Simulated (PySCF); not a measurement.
Job file and geometry (Å, from GFN2-xTB) of an NMR shielding run on SMILES C=C(C)[SiH2][C@H]([SiH3])[SiH2]Cl, C$_{4}$H$_{13}$ClSi$_{3}$, PySCF 2.14.0, density-fitted response routines, GIAO PBE0/pcSseg-1 NMR shielding, non-relativistic, gas phase; density fitting, a coarse starting grid and PySCF grid level 2 are the driver's defaults:

```
$ OMP_NUM_THREADS=1 python probes_run.py task.json out

{"job": {"kind": "nmr", "xc": "PBE0", "basis": "pcSseg-1"}, "charge": 0, "multiplicity": 1}
C      2.220060    -1.019690     0.978307
C      1.851965    -0.039477     0.164643
C      2.556351     1.282692     0.181853
Si     0.419735    -0.248052    -1.053582
C     -1.201186    -0.541301    -0.089472
Si    -2.660153    -0.917933    -1.259364
Si    -1.549821     0.862664     1.136334
Cl    -3.206295     0.449716     2.217590
H      3.029765    -0.912394     1.685424
H      1.731335    -1.979974     0.969638
H      3.314797     1.319292     0.961872
H      3.035133     1.458522    -0.780789
H      1.842322     2.088560     0.345266
H      0.304106     0.970842    -1.865103
H      0.686916    -1.394703    -1.933482
H     -1.043012    -1.446824     0.504855
H     -2.954539     0.268830    -2.065266
H     -2.285984    -2.023275    -2.145849
H     -3.845283    -1.308238    -0.494551
H     -1.794177     2.125942     0.440455
H     -0.460957     1.021747     2.100751
```

Q: What does the program print?

A: 
```
coarse grid: 18904 points
cycle   1  E = -1488.0657469614  dE =  4.656e-01  |g| = 4.888e-01  |ddm| = 4.108e+00
cycle   2  E = -1488.0516238780  dE =  1.412e-02  |g| = 5.384e-01  |ddm| = 9.419e-01
cycle   3  E = -1488.1268616641  dE = -7.524e-02  |g| = 5.643e-02  |ddm| = 5.516e-01
cycle   4  E = -1488.1275097203  dE = -6.481e-04  |g| = 3.215e-02  |ddm| = 9.784e-02
cycle   5  E = -1488.1277792829  dE = -2.696e-04  |g| = 5.710e-03  |ddm| = 3.627e-02
cycle   6  E = -1488.1277857824  dE = -6.499e-06  |g| = 3.038e-03  |ddm| = 8.968e-03
final grid: 162192 points
cycle   7  E = -1488.1729197358  dE = -3.095e-05  |g| = 8.444e-03  |ddm| = 2.737e-02
cycle   8  E = -1488.1729038991  dE =  1.584e-05  |g| = 1.135e-02  |ddm| = 1.653e-02
cycle   9  E = -1488.1729369904  dE = -3.309e-05  |g| = 1.682e-03  |ddm| = 1.027e-02
cycle  10  E = -1488.1729376866  dE = -6.962e-07  |g| = 3.760e-04  |ddm| = 1.768e-03
cycle  11  E = -1488.1729377200  dE = -3.340e-08  |g| = 9.557e-05  |ddm| = 4.025e-04
cycle  12  E = -1488.1729377222  dE = -2.178e-09  |g| = 2.842e-05  |ddm| = 1.085e-04
cycle  13  E = -1488.1729377224  dE = -2.024e-10  |g| = 6.024e-06  |ddm| = 3.668e-05
converged SCF energy = -1488.1729377224

GIAO shielding tensors (ppm)
atom      isotropic    diamagn.    paramagn.     s11        s22        s33       span
  0 C       50.739     254.296    -203.557    -68.384     70.673    149.927    218.312
  1 C       35.864     265.342    -229.479    -81.506     12.066    177.031    258.537
  2 C      156.322     246.050     -89.728    140.112    146.052    182.804     42.692
  3 Si     395.410     884.194    -488.784    362.504    397.296    426.429     63.924
  4 C      190.674     265.359     -74.685    182.412    189.126    200.483     18.071
  5 Si     423.980     879.581    -455.601    396.229    404.866    470.847     74.618
  6 Si     363.579     879.377    -515.798    306.390    375.126    409.221    102.831
  7 Cl     989.883    1148.581    -158.699    935.135    983.817   1050.696    115.561
  8 H       25.433      31.146      -5.714     22.056     25.253     28.990      6.934
  9 H       26.102      33.709      -7.606     22.191     24.876     31.240      9.048
 10 H       29.788      29.318       0.470     26.397     27.858     35.108      8.711
 11 H       29.603      28.256       1.347     25.703     27.882     35.224      9.520
 12 H       29.824      30.809      -0.985     25.644     30.121     33.707      8.063
 13 H       27.545      32.194      -4.649     24.113     26.660     31.862      7.749
 14 H       27.109      31.677      -4.568     23.154     25.971     32.200      9.046
 15 H       31.883      36.128      -4.245     27.555     29.517     38.577     11.022
 16 H       27.810      28.781      -0.971     24.496     25.713     33.221      8.725
 17 H       27.679      28.825      -1.146     23.768     25.827     33.443      9.675
 18 H       27.330      28.549      -1.219     22.726     26.830     32.434      9.708
 19 H       26.573      29.976      -3.403     22.258     26.096     31.365      9.107
 20 H       26.419      30.744      -4.325     20.720     27.141     31.396     10.677
```

Q: Turn these shieldings into chemical shifts. δ = σ(ref) − σ, references computed at the same level: 13C (186.93 ppm), 29Si (349.16 ppm), 1H (31.72 ppm) against TMS; 35Cl (949.78 ppm) vs HCl.

A: Averaging equivalent atoms: C 1: 151.1; C 0: 136.2; C 2: 30.6; C 4: -3.7; Si 6: -14.4; Si 3: -46.3; Si 5: -74.8; Cl 7: -40; H 8: 6.28; H 9: 5.61; H 20: 5.30; H 19: 5.14; H 14: 4.61; H 13: 4.17; H 16/17/18: 4.11; H 10/11/12: 1.98; H 15: -0.17 ppm. 

Size and cost of the density-fitted run: 229 basis functions, 98 s wall time on 1 thread of an Intel Xeon, shared host; peak memory 1.1 GiB.
